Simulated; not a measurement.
All-electron atom: Ba3+ in [Kr] 4d10 5s2 5p5.

Method: scalar-relativistic Kohn-Sham, AM05, spin-polarised, spherical densities, point nucleus; open shells are filled with parallel spins first (spin-orbit coupling, left out, can overturn this in heavy ions); computed with a radial shooting solver on a logarithmic mesh with Libxc functionals.

Energy parts (hartree):
| part | energy |
|---|---|
| total | -8127.6735 |
| kinetic | 8578.8357 |
| electron-nucleus | -19623.2510 |
| Hartree | 3107.4525 |
| exchange-correlation | -190.7107 |

Orbitals (lengths in bohr, moments of r in powers of bohr; r(90%) holds 90 % of the orbital's charge):
orbital  occ.  eigenvalue (hartree)   <1/r>  r(90%)
1s up       1             -1368.901   60.66  0.0461
1s down     1             -1368.898   60.66  0.0461
2s up       1             -217.2127   13.95   0.170
2s down     1             -217.2114   13.95   0.170
2p up       3             -194.9389   13.27   0.157
2p down     3             -194.9369   13.27   0.157
3s up       1             -46.58647   5.038   0.429
3s down     1             -46.58446   5.038   0.429
3p up       3             -39.44697   4.781   0.435
3p down     3             -39.44474   4.781   0.435
3d up       5             -29.06486   4.534   0.418
3d down     5             -29.06274   4.534   0.418
4s up       1              -9.88892   2.086   0.969
4s down     1              -9.88499   2.086   0.969
4p up       3              -7.58340   1.921    1.04
4p down     3              -7.57922   1.921    1.04
4d up       5              -4.23559   1.657    1.21
4d down     5              -4.22966   1.658    1.20
5s up       1              -2.14107  0.8238    2.29
5s down     1              -2.11102  0.8252    2.29
5p up       3              -1.56390  0.7132    2.63
5p down     2              -1.53355  0.7121    2.64

The highest occupied level is 5p down at -41.730 eV. Summed over all electrons, <r^2> = 38.18 bohr^2, which gives a Langevin (diamagnetic) susceptibility term of -30.2 x 10^-6 cm^3/mol. Spin moment in Bohr magnetons: 1.

Cost: the calculation behind this took 0.23 s (wall time) on one thread (processor not recorded).
